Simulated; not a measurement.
Worked example: C2H8OSi + GaHF → C2H7OSi + GaH2F

Gas-phase species: C2H8OSi `CC[SiH2]O`, singlet; GaHF `[F][GaH]`, doublet; C2H7OSi `[CH2]C[SiH2]O`, doublet; GaH2F `[F][GaH2]`, singlet. A radical takes H: the energy is the difference in strength between the C–H bond broken and the Ga–H bond made.

Shapes, held fixed at every level: PBE0-D4/def2-TZVP. Flexible molecules stand in one conformer, not always the lowest. Programs: an electronic-structure code. The zero-point and thermal change to 298 K, harmonic and unscaled (PBE0-D4/def2-TZVP), is -14.7 kJ/mol.

At CCSD(T)/def2-TZVPP; 1 Eh = 2625.50 kJ/mol:

| species | energy (Eh) |
| --- | --- |
| C2H8OSi | -445.116636 |
| GaHF | -2023.797211 |
| C2H7OSi | -444.449645 |
| GaH2F | -2024.431262 |

**Question.** Work out ΔH(298 K) of the reaction at this level.

**Answer.** 
1. Products less reactants: (-444.449645) + (-2024.431262) − [(-445.116636) + (-2023.797211)] = 0.032940 Eh = +86.5 kJ/mol.
2. With the thermal change: +86.5 + (-14.7) = +71.8 kJ/mol.

Other levels give +57.0 (HF/def2-SVP) to +83.9 kJ/mol (MP2/def2-SVP). No measured value is set beside it here. Open shells run unrestricted. Relativity is left out for Ga. Outer-core shells of Ga are correlated, in sets that cover them unevenly.

Timing: 28 timed runs behind this (inputs of 3 to 12 atoms) took 1.2 s to 16 min of wall time each (median 3.2 s), on 2 to 4 threads of Arm Neoverse V1 or Intel Xeon Platinum 8581C (where recorded). Some hosts were shared, and the program was a development build.
